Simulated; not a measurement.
`[GeH3][Te][GeH3]` + `[CH3][In]([F])[Cl]` → `[F][In]([Cl])[GeH3]` + `C[Te][GeH3]` at 600 K and 1 bar (redistribution).

Gas-phase electronic energies from the program, PBE0-D4/def2-TZVP geometries. CCSD(T)/CBS adds triple-zeta CCSD(T) − MP2 to the extrapolated MP2 energy (def2 sets, frozen cores). def2 core potentials past Kr. For Ge, In, Te outer-core shells are correlated without core-valence functions, which leaves a few kJ/mol of doubt a bond. Scalar relativity is left out up to krypton.

```json
{"species": "`[GeH3][Te][GeH3]`", "CCSD(T)/CBS energy (Eh)": "-4423.58669", "H − E (kJ/mol)": "185.5", "S (J/(mol·K))": "474.6"}
{"species": "`[CH3][In]([F])[Cl]`", "CCSD(T)/CBS energy (Eh)": "-789.33016", "H − E (kJ/mol)": "152.3", "S (J/(mol·K))": "437.8"}
{"species": "`[F][In]([Cl])[GeH3]`", "CCSD(T)/CBS energy (Eh)": "-2827.39267", "H − E (kJ/mol)": "126.2", "S (J/(mol·K))": "479.7"}
{"species": "`C[Te][GeH3]`", "CCSD(T)/CBS energy (Eh)": "-2385.51123", "H − E (kJ/mol)": "212.4", "S (J/(mol·K))": "433.9"}
```

H − E and S are ideal-gas, rigid-rotor, harmonic terms from PBE0-D4/def2-TZVP, for one conformer and one mirror image of each species. 1 Eh = 2625.50 kJ/mol, R = 8.31446 J/(mol·K).

By hand: ΔE, ΔH, ΔS and ΔG.

ΔE = (-2827.39267) + (-2385.51123) − (-4423.58669) − (-789.33016) = 0.01295 Eh = 34.0 kJ/mol. Δ(H − E) = 126.2 + 212.4 − 185.5 − 152.3 = 0.8, so ΔH = 34.8 kJ/mol. ΔS = 479.7 + 433.9 − 474.6 − 437.8 = 1.2 J/(mol·K). ΔG = 34.8 − 600 × (1.2)/1000 = 34.1 kJ/mol.

By hand: the equilibrium constant, and the temperature at which ΔG would vanish if ΔH and ΔS stayed fixed.

log₁₀ K = −ΔG/(RT ln 10) = -3.0. ΔG = 0 at ΔH/ΔS = 29000 K, far beyond where these terms or the molecules hold.

The number of gas molecules stays the same, so ΔS is small and ΔH decides. A doubt of 5 kJ/mol in ΔE shifts log₁₀ K by 0.4 here. Other conformers and mirror images would add mixing entropy, several J/(mol·K) or more a flexible species. Modes under 60 cm⁻¹, often nearly free rotors, make the harmonic entropy too high. These are equilibria of isolated gas molecules and say nothing of rates. Largest T1 diagnostic: 0.014 (customary marks: 0.02 for closed shells, 0.045 for open ones).

Wall times of runs on species here (7 to 9 atoms): PBE0-D4/def2-TZVP relaxation (4 runs), 16 to 32 s each; PBE0-D4/def2-TZVP vibrational analysis (4 runs), 81 s to 2 min each. They ran on 4 threads of Arm Neoverse V1 or Arm Neoverse V2 (where recorded). Some hosts were shared, and the program was a development build.
